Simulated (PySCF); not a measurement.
Work out the structure from these simulated measurements.

Formula: C4H9NSi.

| Quantity | Value |
| --- | --- |
| NMR, other nuclei | isotropic shieldings of nuclei other than C and H, by class: -170 (1 N), 342 (1 Si) ppm [GIAO PBE0/pcSseg-1] |
| UV, first state | lowest singlet excitation: 4.00 eV (310 nm, f = 0.000) [TDDFT PBE0/def2-SVPD] |
| Valence photoelectron | vertical ionisation energy: 9.10 eV [ΔSCF PBE0/def2-SVPD] |
| UV, strongest line | among the 10 lowest singlet transitions: S3 at 6.13 eV (202 nm, f = 0.159) [TDDFT PBE0/def2-SVPD] |
| Polarisability | 81.7 au [PBE0/def2-SVPD] |
| 1H NMR | chemical shifts (computed TMS as zero) by class: 8.55 (1 H), 8.51 (1 H), 5.16 (1 H), 2.37 (1 H), 1.93 (1 H), 1.66 (2 H), 1.18 (2 H) ppm [GIAO PBE0/pcSseg-1] |
| Rotational structure | rotational constants A, B, C: 7.577, 1.750, 1.591 GHz [PBE0-D3(BJ)/def2-SVP] |
| 13C NMR | chemical shifts (computed TMS as zero) by class: 174.7 (1 C), 19.8 (1 C), 16.0 (2 C) ppm [GIAO PBE0/pcSseg-1] |
| Triplet | lowest triplet excitation (Tamm–Dancoff): 3.36 eV [TDA PBE0/def2-SVPD] |

Gas-phase values; electronic properties from PySCF, density fitting. Levels stand in brackets. Geometry: PBE0-D3(BJ)/def2-SVP, one conformer, isolated molecule. Each NMR value is the plain mean over a class of atoms that symmetry, rotation or inversion makes alike.

Problem. What is the compound? Reason from the data.

Solution. Numbering: `[CH2:1]=[N:2][SiH:3]1[CH2:4][CH2:5][CH2:6]1`. Its formula, C4H9NSi, gives 2 degrees of unsaturation: 1 ring and 1 π bond in the structure found. 4 carbons fall into 3 classes; from least to most shielded: C=N carbon [C1] (174.7 ppm), four-membered-ring carbon [C5] (19.8 ppm), ring sp3 carbon bound to silicon [C4/C6] (16.0 ppm, 2 C). Hydrogen classes from least to most shielded: 1 H on a C=N carbon, C1 (8.55 ppm), 1 H on a C=N carbon, C1 (8.51 ppm), 1 H on an SiH silicon, Si3 (5.16 ppm), 1 H on a four-membered-ring carbon, C5 (2.37 ppm), 1 H on a four-membered-ring carbon, C5 (1.93 ppm), 2 H on 2 like atoms (sp3 carbon bound to silicon), C4/C6 (1.66 ppm), 2 H on 2 like atoms (sp3 carbon bound to silicon), C4/C6 (1.18 ppm). The other shieldings belong to: -170 ppm, C=N nitrogen [N2]; 342 ppm, SiH silicon [Si3]. S1 is mainly HOMO→LUMO (weight 0.99); the largest Löwdin shares of the orbital it empties are 0.57 on the C=N nitrogen, 0.16 on the C=N carbon, 0.09 on the SiH silicon and 0.07 on a hydrogen on a C=N carbon, of the orbital it fills 0.42 on the C=N carbon, 0.33 on the C=N nitrogen, 0.07 on the SiH silicon and 0.06 on a hydrogen on a C=N carbon. By its constants the optimised geometry is an asymmetric top. Structure: `C1CC[SiH]1N=C`. Computed isomers that give other values at the same levels: `C=N[SiH2]C1CC1` (rotational constant A: 6.894 GHz; this holds for the one conformer computed); `C[Si](C)(C)C#N` (rotational constant A: 3.091 GHz; this holds for the one conformer computed); `C=C([SiH3])/C=N\C` (rotational constant A: 5.093 GHz; this holds for the one conformer computed). The assignments are read from this structure; whether some other isomer fits the data as well wasn't checked.

Conformer computed: `[CH2:1]=[N:2][SiH:3]1[CH2:4][CH2:5][CH2:6]1`: C1–N2–Si3–C4 133°.

Wall times with 15 atoms in the input: PBE0/pcSseg-1 NMR shielding, 16 s; PBE0-D3(BJ)/def2-SVP geometry optimisation (4 runs), 28 s to 2.5 min each; TDDFT PBE0/def2-SVPD, 2.5 min. They ran on one thread of various Arm Neoverse and Intel Xeon processors (where recorded). The times give a sense of scale, and aren't a controlled comparison. Some hosts were shared, so the times are rough.
